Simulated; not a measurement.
Program: an electronic-structure code.

input.yaml

```yaml
crystal:
  lattice:
    - [4.58, 0.0, 0.0]
    - [2.29, 3.966396, 0.0]
    - [0.0, 0.0, 15.58843]
  atoms:
    - { symbol: Be, position: [0.0, 0.0, 0.0641501] }
    - { symbol: Be, position: [0.5, 0.0, 0.0641501] }
    - { symbol: Be, position: [0.0, 0.5, 0.0641501] }
    - { symbol: Be, position: [0.5, 0.5, 0.0641501] }
    - { symbol: Be, position: [-0.1654364, 0.33442611, 0.18214453] }
    - { symbol: Be, position: [0.33109287, 0.33445833, 0.18216978] }
    - { symbol: Be, position: [-0.16542428, 0.83100641, 0.18213578] }
    - { symbol: Be, position: [0.33346105, 0.83325425, 0.18357127] }
    - { symbol: Be, position: [0.00738961, -0.00368038, 0.29687108] }
    - { symbol: Be, position: [0.49656447, -0.00363111, 0.2969056] }
    - { symbol: Be, position: [8.193e-05, 0.49998999, 0.31858525] }
    - { symbol: Be, position: [0.49661103, 0.50700727, 0.29694986] }
    - { symbol: Be, position: [0.66729727, 0.16612843, 0.39472971] }
basis:
  ecutwfc: 420.0
kpoints:
  mp_grid: { grid: [5, 5, 1] }
hamiltonian:
  xc: pbe
scf:
  occupations: { method: gaussian, width: 0.15 }
  lower_state_search: "off"
  max_iter: 78
neb:
  images: 6
  f_tol: 0.05
  max_iterations: 8
  order_check: false
  climbing: immediate
  constraints: [{ sites: [0, 1, 2, 3] }]
  final_atoms:
    - { symbol: Be, position_ang: [0.0, 0.0, 0.0641501] }
    - { symbol: Be, position_ang: [0.5, 0.0, 0.0641501] }
    - { symbol: Be, position_ang: [0.0, 0.5, 0.0641501] }
    - { symbol: Be, position_ang: [0.5, 0.5, 0.0641501] }
    - { symbol: Be, position_ang: [-0.16653893, 0.33325421, 0.18357127] }
    - { symbol: Be, position_ang: [0.33457574, 0.33100637, 0.18213578] }
    - { symbol: Be, position_ang: [-0.16890711, 0.83445829, 0.18216978] }
    - { symbol: Be, position_ang: [0.33456362, 0.83442607, 0.18214453] }
    - { symbol: Be, position_ang: [-0.00338895, 0.00700723, 0.29694986] }
    - { symbol: Be, position_ang: [0.50008195, -1.005e-05, 0.31858525] }
    - { symbol: Be, position_ang: [-0.00343551, 0.49636885, 0.2969056] }
    - { symbol: Be, position_ang: [0.50738963, 0.49631958, 0.29687108] }
    - { symbol: Be, position_ang: [1.16729729, -0.33387161, 0.39472971] }
```

Command:

```bash
$ dft run input.yaml --threads 1 --pin off --max-ram 3072MiB --backend cpu --events-out ev --progress --plain --runs-dir out
```

**Question.** Does this input run?

**Answer.** The program refused the input.

```
Error: 13 input errors — fix all and re-run
  1. invalid value for `neb.final_atoms`: atom 0 takes position alone, and under basis.gaussian position_ang alone
  2. invalid value for `neb.final_atoms`: atom 1 takes position alone, and under basis.gaussian position_ang alone
  3. invalid value for `neb.final_atoms`: atom 2 takes position alone, and under basis.gaussian position_ang alone
  4. invalid value for `neb.final_atoms`: atom 3 takes position alone, and under basis.gaussian position_ang alone
  5. invalid value for `neb.final_atoms`: atom 4 takes position alone, and under basis.gaussian position_ang alone
  6. invalid value for `neb.final_atoms`: atom 5 takes position alone, and under basis.gaussian position_ang alone
  7. invalid value for `neb.final_atoms`: atom 6 takes position alone, and under basis.gaussian position_ang alone
  8. invalid value for `neb.final_atoms`: atom 7 takes position alone, and under basis.gaussian position_ang alone
  9. invalid value for `neb.final_atoms`: atom 8 takes position alone, and under basis.gaussian position_ang alone
 10. invalid value for `neb.final_atoms`: atom 9 takes position alone, and under basis.gaussian position_ang alone
 11. invalid value for `neb.final_atoms`: atom 10 takes position alone, and under basis.gaussian position_ang alone
 12. invalid value for `neb.final_atoms`: atom 11 takes position alone, and under basis.gaussian position_ang alone
 13. invalid value for `neb.final_atoms`: atom 12 takes position alone, and under basis.gaussian position_ang alone
```

Run time: the PBE path search behind this (13 atoms in its input) lasted 0.02 s of wall time on one thread of Arm Neoverse V1. The host was shared, and the program was a development build.
